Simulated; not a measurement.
Problem. Species: Am. Configuration: [Rn] 5f(up 6, down 1) 7s2 (spins set by hand, not the high-spin state). Calculated with a radial shooting solver on a logarithmic mesh with Libxc functionals: scalar-relativistic Kohn-Sham, r2SCAN, spin-polarised, spherical densities, finite nucleus; meta-GGA in the generalised Kohn-Sham scheme; Fermi nuclear charge, rms radius 5.9048 fm. Some entries of the table are withheld. Estimate them.

orbital  occ.  eigenvalue (eV)  <r> (bohr)  <1/r> (bohr^-1)
1s down     1        -125537.9     0.01301            130.0
1s up       1        -125537.9     0.01301            130.0
2s down     1        -23802.20     0.05458            30.69
2s up       1        -23802.19     0.05458            30.69
2p down     3        -19555.34     0.05131            25.17
2p up       3        -19555.34     0.05131            25.17
3s up       1        -6086.837      0.1408            11.29
3s down     1        -6086.085      0.1408            11.29
3p up       3        -4912.984      0.1458            9.747
3p down     3        -4912.196      0.1458            9.748
3d up       5        -3939.207      0.1329            8.998
3d down     5        -3938.611      0.1329            8.998
4s up       1        -1587.745      0.3039            4.932
4s down     1        -1587.392      0.3040            4.930
4p up       3        -1203.417      0.3284            4.311
4p down     3        -1203.193      0.3285            4.310
4d up       5        -831.2754      0.3403            3.891
4d down     5        -830.9963      0.3404            3.890
4f up       7        -444.0242      0.3340            3.547
4f down     7        -443.4086      0.3339            3.547
5s up       1        -357.9701      0.6292            2.232
5s down     1        -355.8257      0.6273            2.242
5p up       3        -238.1908      0.7089            1.920
5p down     3        -235.1570      0.7063            1.930
5d up       5        -114.8286      0.8262            1.604
5d down     5        -111.0480      0.8236            1.612
6s up       1         -53.2449       1.387              (1)
6s down     1         -50.0213       1.406              (2)
6p up       3         -24.6028       1.729           0.7479
6p down     3         -22.4104       1.767           0.7293
7s up       1          -4.0920         (3)           0.3064
5f up       6          -3.8043       1.325            1.025
7s down     1          -3.7623         (4)           0.2896
5f down     1          -0.2659       1.462           0.9764

Solution. 
(1) 6s up <1/r> (bohr^-1): 0.9541
(2) 6s down <1/r> (bohr^-1): 0.9384
(3) 7s up <r> (bohr): 4.060
(4) 7s down <r> (bohr): 4.282

Run time: the run behind this took 0.59 s on one thread (processor not recorded).
